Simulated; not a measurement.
Input (wB97X-V/def2-TZVPD):

Input:
```yaml
crystal:
  periodic: [false, false, false]
  atoms:
    - {symbol: Y, position_ang: [0.00000000, 0.00000000, 0.00000000]}
basis:
  gaussian:
    orbitals: def2-TZVPD
hamiltonian:
  xc: {name: wB97X-V}
total_charge: -1
magnetization: {spin_polarized: true, initial_magnetization: 2}
scf: {lower_state_search: full}
```

End of the output:

```
Functional definition: wB97X-V
integrals: 0.03 GiB planned
367 factors; their error is unknown
integrals: 0.06 GiB planned
96 factors; integrals over basis functions are off by at most 4.0e-5 eV
mean field: 0.23 GiB planned
mean field evaluation 1: about -1036.4924 eV, gradient 9.1e0 eV
mean field evaluation 2: about -1037.7810 eV, gradient 2.7e0 eV
mean field evaluation 4: about -1037.9068 eV, gradient 4.2e-1 eV
mean field evaluation 8: about -1037.9724 eV, gradient 1.5e-1 eV
mean field evaluation 16: about -1037.9855 eV, gradient 2.6e-3 eV
mean field evaluation 32: about -1038.8703 eV, gradient 8.7e-2 eV
mean field evaluation 64: about -1037.8862 eV, gradient 1.1e0 eV
mean field evaluation 96: about -1038.8838 eV, gradient 2.5e-2 eV
mean field evaluation 128: about -1038.8764 eV, gradient 1.2e-1 eV
mean field evaluation 160: about -1038.8819 eV, gradient 6.3e-2 eV
mean field evaluation 192: about -1038.8828 eV, gradient 4.4e-2 eV
mean field evaluation 224: about -1038.8710 eV, gradient 1.9e-3 eV
mean field evaluation 256: about -1038.4469 eV, gradient 9.7e-3 eV
mean field evaluation 288: about -1038.8655 eV, gradient 2.3e-1 eV
mean field evaluation 320: about -1038.8839 eV, gradient 2.5e-4 eV
mean field evaluation 352: about -1037.8361 eV, gradient 2.6e0 eV
mean field -1038.88392918 eV, -38.1782802166 hartree, gradient 7.2e-6 eV, S^2 2.017742; 17 other end points of the search recorded, 0 dependent functions left out
reference -1038.88392964 eV, -38.1782802333 hartree; 7, 5 occupied and 33, 35 virtual orbitals, 367 factors
Total energy: -1038.88392964 eV, -38.1782802333 hartree
```
